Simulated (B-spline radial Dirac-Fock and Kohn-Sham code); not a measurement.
**Dipole and non-dipole photoemission parameters of Th⁴⁺ 4s**

System: the Th⁴⁺ ion in the configuration [Xe] 4f14 5d10 6s2 6p6; threshold 1346.3 eV (orbital energy of the model). These are calculated numbers from an atomic code on a B-spline grid; the model is Dirac-Hartree-Slater photoionisation with a Latter tail; cross sections with all multipoles, angular parameters from the dipole term and its interference with E2.

Input of the calculation (task.json; shells as n, l, electrons):

```json
{"items": [{
  "Z": 90,
  "q": 4,
  "cfg": [[1, 0, 2], [2, 0, 2], [2, 1, 6], [3, 0, 2], [3, 1, 6], [3, 2, 10], [4, 0, 2], [4, 1, 6], [4, 2, 10], [4, 3, 14], [5, 0, 2], [5, 1, 6], [5, 2, 10], [6, 0, 2], [6, 1, 6]],
  "A": 232,
  "rrms": 5.7848,
  "do": "xps",
  "hv": [79.1, 87.0, 150, 173.0, 200, 203.0, 300, 331.0, 454.0, 459.0, 487.0, 523.0, 600, 749.0, 848.0, 898.0, 945.0, 1000, 1120.0, 1210.0, 1253.6, 1500.0, 2600.0, 3020.0, 4580.0, 4640.0, 6000, 6690.0, 8047.8, 10100.0]
}]}
```

Run with: `python xray2_run.py task.json out`

For linearly polarised light dσ/dΩ = σ/(4π) [1 + β P₂(cos θ) + (δ + γ cos²θ) sin θ cos φ], with θ from the polarisation vector and φ the angle between the beam and the projection of the electron momentum on the plane normal to the polarisation.

```csv
hν (eV),σ (kb),β,γ
1500,26.3,1.543,0.948
2600,?,?,?
3020,11.1,1.754,0.710
4580,5.89,1.807,0.434
4640,5.77,1.809,0.424
6000,3.76,1.830,0.229
6690,3.14,1.838,0.150
8047.8,2.28,1.850,0.023
10100,1.51,1.861,-0.105
```

Problem. Give the values at 2600 eV.

Solution. σ = 13.6 kb, β = 1.726, γ = 0.791. For an s subshell δ is negligible.
